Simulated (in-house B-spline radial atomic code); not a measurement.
**Ionising Mt VIII (Mt7+) with different functionals**

Computed with an all-electron radial atomic-structure program (B-spline basis): four-component Dirac-Coulomb Hamiltonian, Fermi nucleus of rms radius 6.01962 fm, spin-restricted, spherical fractional occupations for the functionals. The ionisation energy is the difference of two self-consistent energies, [Rn] 5f14 6d2 → [Rn] 5f14 6d1, without Breit or QED terms; ε is the level of the shell that loses the electron (mean over j). The electron is taken from both j subshells in proportion to 2j + 1, so the result is a j average, not the step between ground levels.

Hybrids are left out here: with spherical fractional occupations of an open shell their exact exchange keeps a self-interaction that integer-occupation calculations don't have.

```json
{"method": "LDA VWN5", "rung": "LDA", "ΔSCF (eV)": "93.65", "-ε(6d) (eV)": "86.49"}
{"method": "relativistic LDA", "rung": "LDA", "ΔSCF (eV)": "93.64", "-ε(6d) (eV)": "86.48"}
{"method": "LDA PW92", "rung": "LDA", "ΔSCF (eV)": "93.64", "-ε(6d) (eV)": "86.48"}
{"method": "LDA exchange-only", "rung": "LDA", "ΔSCF (eV)": "91.96", "-ε(6d) (eV)": "84.81"}
{"method": "PBE", "rung": "GGA", "ΔSCF (eV)": "93.15", "-ε(6d) (eV)": "86.00"}
{"method": "PBEsol", "rung": "GGA", "ΔSCF (eV)": "93.21", "-ε(6d) (eV)": "86.07"}
{"method": "BLYP", "rung": "GGA", "ΔSCF (eV)": "93.14", "-ε(6d) (eV)": "85.97"}
{"method": "RPBE", "rung": "GGA", "ΔSCF (eV)": "93.00", "-ε(6d) (eV)": "85.86"}
{"method": "PW91", "rung": "GGA", "ΔSCF (eV)": "93.27", "-ε(6d) (eV)": "86.12"}
{"method": "BP86", "rung": "GGA", "ΔSCF (eV)": "93.24", "-ε(6d) (eV)": "86.12"}
{"method": "AM05", "rung": "GGA", "ΔSCF (eV)": "93.23", "-ε(6d) (eV)": "86.09"}
{"method": "OLYP", "rung": "GGA", "ΔSCF (eV)": "93.21", "-ε(6d) (eV)": "86.05"}
```

(1) How do they compare with the NIST value?

## Answers

(1) NIST lists 94 eV ± 2.1 (tabulated theory, ground level to ground level). Errors run from -2.04 to -0.35 eV; all lie within about twice that uncertainty, so the table can't rank the methods.

Cost: 12 timed runs behind this needed 4 to 4.5 s of wall time each (median 4.1 s), on one thread (processor not recorded).
